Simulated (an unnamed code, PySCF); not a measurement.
Process, species as SMILES: [NH-]B → [BH-]N
Each species is optimised on its own at B3LYP-D3(BJ) (unnamed code; def2-TZVP, def2-SVP for the largest), one conformer.

Property: isomerisation energy (enthalpy at 298 K, with B3LYP-D3(BJ) rigid-rotor harmonic-oscillator terms), in kcal/mol. Cores are frozen in MP2, double hybrids, RPA and coupled cluster. Open shells: UHF or UKS. Spin-orbit coupling is left out. No relativistic terms. Only the aug- sets hold the full diffuse shells that anions need, so the other rows hang on the basis. CBS(X,Y): correlation extrapolated as X^-3; Hartree-Fock from the larger set.

CCSD(T)/CBS(def2-TZVPPD,def2-QZVPPD) (unnamed code) gives 43.2 kcal/mol.

Another calculation gave 44.3 kcal/mol. Which level was it?
A) SVWN5/def2-TZVPD (unnamed code)
B) M06-L/def2-TZVPD (PySCF)
C) BHLYP/def2-TZVPD (unnamed code)

C, BHLYP/def2-TZVPD (unnamed code). The others give 40.9 (SVWN5), 47.2 (M06-L) kcal/mol.
